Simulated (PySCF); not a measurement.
Isomers of C6H11N3Si.

All values: PBE0/pcSseg-1 (PySCF) at GFN2-xTB geometries, gas phase, one conformer each.

Question: Rank by the highest Hirshfeld charge on any atom, lowest value first.
A. `C[Si](C)(C)C1=NN=NC=C1`
B. `[CH3:1][CH:2]([CH3:3])[c:4]1[n:5][n:6][n:7][cH:8][c:9]1[SiH3:10]` with C1–C2–C4–N5 72°
C. `[CH2:1]=[CH:2][CH2:3][n:4]1[n:5][c:6]([CH3:7])[c:8]([SiH3:9])[n:10]1` with C1–C2–C3–N4 118°, C2–C3–N4–N5 83°
D. `[CH2:1]=[CH:2][c:3]1[cH:4][n:5][n:6]([SiH:7]([CH3:8])[CH3:9])[n:10]1` with C1–C2–C3–C4 -178°, N5–N6–Si7–C8 -107°
E. `[CH3:1][c:2]1[n:3][n:4][n:5]([SiH3:6])[c:7]1[CH:8]1[CH2:9][CH2:10]1` with N5–C7–C8–C9 71°

Answer: C (+0.312 e), B (+0.324 e), E (+0.383 e), A (+0.414 e), D (+0.432 e).

Question: Rank by dipole moment, lowest first.
A. `[CH3:1][c:2]1[n:3][n:4][n:5]([SiH3:6])[c:7]1[CH:8]1[CH2:9][CH2:10]1` with N5–C7–C8–C9 71°
B. `C[Si](C)(C)c1cnncn1`
C. `C[Si](C)(C)C1=CN=CN=N1`
D. `C[Si](C)(C)c1ccnnn1`
E. `C[Si](C)(C)c1nccnn1`
F. `[CH2:1]=[CH:2][c:3]1[cH:4][n:5][n:6][n:7]1[SiH:8]([CH3:9])[CH3:10]` with C1–C2–C3–C4 3°, N6–N7–Si8–C9 11°

Answer: E (2.25 D), C (2.87 D), B (3.73 D), F (4.21 D), A (4.60 D), D (5.18 D).

Question: Rank by the highest IAO charge on any atom, lowest value first.
A. `[CH3:1][CH:2]([CH3:3])[c:4]1[n:5][n:6][n:7][cH:8][c:9]1[SiH3:10]` with C1–C2–C4–N5 72°
B. `[CH3:1][c:2]1[n:3][n:4][n:5]([SiH3:6])[c:7]1[CH:8]1[CH2:9][CH2:10]1` with N5–C7–C8–C9 71°
C. `C[Si](C)(C)c1nccnn1`
D. `[CH2:1]=[CH:2][c:3]1[cH:4][n:5]([SiH:6]([CH3:7])[CH3:8])[n:9][n:10]1` with C1–C2–C3–C4 -1°, C4–N5–Si6–C7 157°
E. `[CH2:1]=[CH:2][CH2:3][n:4]1[n:5][c:6]([CH3:7])[c:8]([SiH3:9])[n:10]1` with C1–C2–C3–N4 118°, C2–C3–N4–N5 83°

Answer: A (+0.593 e), E (+0.612 e), B (+0.756 e), D (+1.047 e), C (+1.080 e).

All values together:

```tsv
SMILES	μ (D)	HOMO (eV)	LUMO (eV)	lowest IAO charge (e)	highest IAO charge (e)	lowest Hirshfeld charge (e)	highest Hirshfeld charge (e)
C[Si](C)(C)c1cnncn1	3.73	-6.59	-1.99	-0.721 (C)	+1.070 (Si)	-0.215 (C)	+0.413 (Si)
Cc1nnn([SiH3])c1C1CC1	4.60	-6.91	-0.13	-0.433 (C)	+0.756 (Si)	-0.143 (N)	+0.383 (Si)
CC(C)c1nnncc1[SiH3]	4.98	-6.95	-1.95	-0.418 (C)	+0.593 (Si)	-0.119 (C)	+0.324 (Si)
C[Si](C)(C)c1ccnnn1	5.18	-6.92	-1.79	-0.721 (C)	+1.073 (Si)	-0.215 (C)	+0.414 (Si)
C=Cc1cnnn1[SiH](C)C	4.21	-6.80	-1.22	-0.729 (C)	+1.037 (Si)	-0.213 (C)	+0.432 (Si)
C=CCn1nc(C)c([SiH3])n1	0.62	-7.22	-0.24	-0.437 (C)	+0.612 (Si)	-0.140 (N)	+0.312 (Si)
C=Cc1cnn([SiH](C)C)n1	0.89	-6.78	-0.87	-0.730 (C)	+1.058 (Si)	-0.213 (C)	+0.432 (Si)
C[Si](C)(C)c1cncnn1	2.87	-6.69	-1.97	-0.726 (C)	+1.074 (Si)	-0.216 (C)	+0.412 (Si)
C=Cc1cn([SiH](C)C)nn1	4.19	-6.64	-0.75	-0.730 (C)	+1.047 (Si)	-0.213 (C)	+0.437 (Si)
C=Cc1ncnn1[SiH](C)C	3.04	-6.90	-1.14	-0.730 (C)	+1.041 (Si)	-0.214 (C)	+0.431 (Si)
C[Si](C)(C)c1nccnn1	2.25	-6.68	-1.95	-0.721 (C)	+1.080 (Si)	-0.217 (C)	+0.408 (Si)
```

Conformers: `[CH3:1][c:2]1[n:3][n:4][n:5]([SiH3:6])[c:7]1[CH:8]1[CH2:9][CH2:10]1` with N5–C7–C8–C9 71°; `[CH3:1][CH:2]([CH3:3])[c:4]1[n:5][n:6][n:7][cH:8][c:9]1[SiH3:10]` with C1–C2–C4–N5 72°; `[CH2:1]=[CH:2][c:3]1[cH:4][n:5][n:6][n:7]1[SiH:8]([CH3:9])[CH3:10]` with C1–C2–C3–C4 3°, N6–N7–Si8–C9 11°; `[CH2:1]=[CH:2][CH2:3][n:4]1[n:5][c:6]([CH3:7])[c:8]([SiH3:9])[n:10]1` with C1–C2–C3–N4 118°, C2–C3–N4–N5 83°; `[CH2:1]=[CH:2][c:3]1[cH:4][n:5][n:6]([SiH:7]([CH3:8])[CH3:9])[n:10]1` with C1–C2–C3–C4 -178°, N5–N6–Si7–C8 -107°; `[CH2:1]=[CH:2][c:3]1[cH:4][n:5]([SiH:6]([CH3:7])[CH3:8])[n:9][n:10]1` with C1–C2–C3–C4 -1°, C4–N5–Si6–C7 157°; `[CH2:1]=[CH:2][c:3]1[n:4][cH:5][n:6][n:7]1[SiH:8]([CH3:9])[CH3:10]` with C1–C2–C3–N4 2°, N6–N7–Si8–C9 -109°.

Cost: 11 timed runs behind this (PBE0/pcSseg-1 NMR shielding; inputs of 21 atoms) took 42 s to 2.4 min of wall time each (median 90 s), on one thread of various Arm Neoverse processors (where recorded). Some hosts were shared with other jobs, which can slow a run.
